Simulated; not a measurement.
`C[Si@H]1C[C@H]1Cl` and `C[Si@H]1C[C@H]1F` differ in one atom or group.

PBE0-D4/def2-TZVP geometries, multiplicity 1.

```tsv
property	`C[Si@H]1C[C@H]1Cl`
HOMO–LUMO gap (ωB97M-V/def2-TZVPP) / eV	10.87
HOMO–LUMO gap (B3LYP/def2-TZVPP) / eV	6.54
size of the dipole moment (ωB97M-V/def2-TZVPP) / D	2.11
HOMO–LUMO gap (PBE0/def2-TZVPP) / eV	6.97
HOMO energy (PBE0/def2-TZVPP) / eV	-6.78
LUMO energy (PBE0/def2-TZVPP) / eV	0.19
```

Question: Give the same properties after the change, and the shifts. (Estimate.)

Answer: Computed: 
| property | `C[Si@H]1C[C@H]1F` | shift |
| --- | --- | --- |
| HOMO–LUMO gap (ωB97M-V/def2-TZVPP) / eV | 11.13 | 0.26 |
| HOMO–LUMO gap (B3LYP/def2-TZVPP) / eV | 6.88 | 0.34 |
| size of the dipole moment (ωB97M-V/def2-TZVPP) / D | 1.89 | -0.22 |
| HOMO–LUMO gap (PBE0/def2-TZVPP) / eV | 7.32 | 0.35 |
| HOMO energy (PBE0/def2-TZVPP) / eV | -6.80 | -0.02 |
| LUMO energy (PBE0/def2-TZVPP) / eV | 0.52 | 0.33 |

Dipoles are sizes alone; their direction can turn.

B3LYP here is the variant with VWN-RPA as its local correlation; programs differ in this.

Positive LUMOs are unbound, so they and the gaps depend on the basis.

Wall times of runs on species here (12 atoms): PBE0-D4/def2-TZVPP single point (2 runs), 2.5 to 3.8 s each; wB97M-V/def2-TZVPP single point (2 runs), 9.5 to 14 s each; PBE0-D4/def2-TZVP relaxation (2 runs), 28 to 52 s each. They ran on 4 threads of Arm Neoverse V1 or Arm Neoverse V2. The hosts were shared, and the program was a development build.
